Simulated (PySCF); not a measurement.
Positional isomers: benzothiophene methyl+silyl. Gas-phase values, no solvent. Strings in code marks are SMILES.

The four lowest singlet excitations (Tamm–Dancoff). Level of theory: PySCF with B3LYP-D3(BJ)/def2-TZVP // B3LYP-D3(BJ)/def2-SVP. B3LYP has the VWN-RPA correlation part, as in Gaussian. Excitations are Tamm–Dancoff values on a coarser integration grid. The basis has no diffuse functions, so Rydberg states are missing or too high.

| state | energy (eV) | wavelength (nm) | oscillator strength |
|---|---|---|---|
| S1 | 4.52 | 274 | 0.013 |
| S2 | 4.64 | 267 | 0.061 |
| S3 | 4.99 | 249 | 0.000 |
| S4 | 5.37 | 231 | 0.000 |

Q: Name which member gives these states.
(A) `Cc1cc([SiH3])c2ccsc2c1`
(B) `Cc1ccc([SiH3])c2ccsc12`
(C) `Cc1cc2cccc([SiH3])c2s1`
(D) `Cc1cc([SiH3])cc2ccsc12`

A: C, `Cc1cc2cccc([SiH3])c2s1`
